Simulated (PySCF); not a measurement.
Cl4Si, charge -1, doublet, geometry from GFN2-xTB (a state made from the parent by changing its charge; the spin is typed, not shown lowest); PySCF with HF/6-31G, IEF-PCM(2-propanol).

PySCF was given this input:
```python
from pyscf import gto, scf, solvent

mol = gto.M(
    atom='''
Cl   -1.283675   -1.097011   -0.791233
Si   -0.107618    0.190593    0.321068
Cl   -0.894885    2.078780   -0.715443
Cl    0.520265   -1.415324    1.833082
Cl    1.746922    0.276595   -0.590815
''',
    basis='6-31g',
    charge=-1,
    spin=1,
    verbose=4,
)

mf = scf.UHF(mol)
mf = mf.PCM()
mf.with_solvent.method = 'IEF-PCM'
mf.with_solvent.eps = 19.264
mf.with_solvent.vdw_scale = 1.4
mf.kernel()
mf.analyze()
```

### Question
Predict the main parts of the log of this PySCF run.

### Answer

```
PySCF version 2.14.0

[INPUT] verbose = 4
[INPUT] num. atoms = 5
[INPUT] num. electrons = 83
[INPUT] charge = -1
[INPUT] spin (= nelec alpha-beta = 2S) = 1
[INPUT] symmetry False subgroup None
[INPUT] Mole.unit = angstrom
[INPUT] Symbol           X                Y                Z      unit          X                Y                Z       unit  Magmom
[...]
nuclear repulsion = 502.243332890127
number of shells = 35
number of NR pGTOs = 230
number of NR cGTOs = 65
basis = 6-31g
ecp = {}

******** <class 'pyscf.solvent._attach_solvent.PCMUHF'> ********
method = PCMUHF
initial guess = minao
damping factor = 0
level_shift factor = 0
DIIS = <class 'pyscf.scf.diis.CDIIS'>
diis_start_cycle = 1
diis_space = 8
diis_damp = 0
SCF conv_tol = 1e-09
SCF conv_tol_grad = None
SCF max_cycles = 50
direct_scf = True
direct_scf_tol = 1e-13
number electrons alpha = 42  beta = 41
******** <class 'pyscf.solvent.pcm.PCM'> (In testing) ********

WARN: PCM is an experimental feature. It is still in testing.
Features and APIs may be changed in the future.

lebedev_order = 29 (302 grids per sphere)
eps = 19.264
frozen = False
Set gradient conv threshold to 3.16228e-05
PCM E_diel = -3.27708560831647e-05
Solvent Energy = -3.27708560831647e-05
init E= -2127.19877728569

PCM E_diel = -0.0688962389755
Solvent Energy = -0.0688962389755
cycle= 1 E= -2126.91180699621  delta_E= 0.287  |g|= 0.298  |ddm|= 2.01
PCM E_diel = -0.0667758762051122
Solvent Energy = -0.0667758762051122
cycle= 2 E= -2126.98448193271  delta_E= -0.0727  |g|= 0.104  |ddm|= 0.895
PCM E_diel = -0.0670413937089033
Solvent Energy = -0.0670413937089033
cycle= 3 E= -2126.99285236575  delta_E= -0.00837  |g|= 0.0205  |ddm|= 0.212
PCM E_diel = -0.0670371906030571
Solvent Energy = -0.0670371906030571
cycle= 4 E= -2126.99391425017  delta_E= -0.00106  |g|= 0.00703  |ddm|= 0.126
PCM E_diel = -0.0670355519681167
Solvent Energy = -0.0670355519681167
cycle= 5 E= -2126.99406515691  delta_E= -0.000151  |g|= 0.00265  |ddm|= 0.0524
PCM E_diel = -0.0670284772200515
Solvent Energy = -0.0670284772200515
cycle= 6 E= -2126.99408593952  delta_E= -2.08e-05  |g|= 0.00112  |ddm|= 0.0171
PCM E_diel = -0.0670257725413234
Solvent Energy = -0.0670257725413234
cycle= 7 E= -2126.99408954504  delta_E= -3.61e-06  |g|= 0.000409  |ddm|= 0.00668
PCM E_diel = -0.0670248911911778
Solvent Energy = -0.0670248911911778
cycle= 8 E= -2126.99408999545  delta_E= -4.5e-07  |g|= 0.000116  |ddm|= 0.00226
PCM E_diel = -0.0670252566786577
[...]
converged SCF energy = -2126.99409003117  <S^2> = 0.75922864  2S+1 = 2.0092074
Total Energy =                       -2126.994090031167616
[...]
spin_pop of  1 Si 3py       0.06020
spin_pop of  1 Si 3pz       0.22301
spin_pop of  1 Si 4px       0.00044
spin_pop of  1 Si 4py       0.00049
spin_pop of  1 Si 4pz       0.00108
spin_pop of  2 Cl 1s       -0.00000
spin_pop of  2 Cl 2s       -0.00000
spin_pop of  2 Cl 3s        0.00850
spin_pop of  2 Cl 4s        0.00073
spin_pop of  2 Cl 2px       0.00000
spin_pop of  2 Cl 2py       0.00000
spin_pop of  2 Cl 2pz       0.00000
spin_pop of  2 Cl 3px       0.00865
spin_pop of  2 Cl 3py       0.06252
spin_pop of  2 Cl 3pz       0.08402
spin_pop of  2 Cl 4px      -0.00017
spin_pop of  2 Cl 4py       0.00035
spin_pop of  2 Cl 4pz       0.00088
spin_pop of  3 Cl 1s       -0.00000
spin_pop of  3 Cl 2s       -0.00000
spin_pop of  3 Cl 3s        0.00849
spin_pop of  3 Cl 4s        0.00072
spin_pop of  3 Cl 2px       0.00000
spin_pop of  3 Cl 2py       0.00000
spin_pop of  3 Cl 2pz       0.00000
spin_pop of  3 Cl 3px       0.02077
spin_pop of  3 Cl 3py       0.11551
spin_pop of  3 Cl 3pz       0.01895
spin_pop of  3 Cl 4px       0.00004
spin_pop of  3 Cl 4py       0.00124
spin_pop of  3 Cl 4pz      -0.00021
spin_pop of  4 Cl 1s       -0.00000
spin_pop of  4 Cl 2s       -0.00000
spin_pop of  4 Cl 3s       -0.00019
spin_pop of  4 Cl 4s        0.00046
spin_pop of  4 Cl 2px       0.00000
spin_pop of  4 Cl 2py      -0.00000
spin_pop of  4 Cl 2pz       0.00000
spin_pop of  4 Cl 3px      -0.00136
spin_pop of  4 Cl 3py       0.00118
spin_pop of  4 Cl 3pz       0.01263
spin_pop of  4 Cl 4px      -0.00006
spin_pop of  4 Cl 4py       0.00031
spin_pop of  4 Cl 4pz       0.00063
 ** Mulliken Spin Density (per atom)  **
spin density of  0 Cl =      0.01360
spin density of  1 Si =      0.64181
spin density of  2 Cl =      0.16548
spin density of  3 Cl =      0.16551
spin density of  4 Cl =      0.01360
 ** Mulliken pop alpha/beta on meta-lowdin orthogonal AOs **
 ** Mulliken pop       alpha | beta **
In total            42.00000 | 41.00000
 ** Mulliken atomic charges   ( Nelec_alpha | Nelec_beta ) **
charge of  0Cl =     -0.34640  (     8.68000      8.66640 )
charge of  1Si =      0.72208  (     6.95986      6.31805 )
charge of  2Cl =     -0.51467  (     8.84008      8.67460 )
charge of  3Cl =     -0.51459  (     8.84005      8.67454 )
charge of  4Cl =     -0.34642  (     8.68001      8.66641 )

WARN: System has nonzero charge -1; the dipole moment is origin-dependent.
Location of origin: [0. 0. 0.]

Dipole moment(X, Y, Z, Debye): -0.07143,  0.12562,  0.21438
```
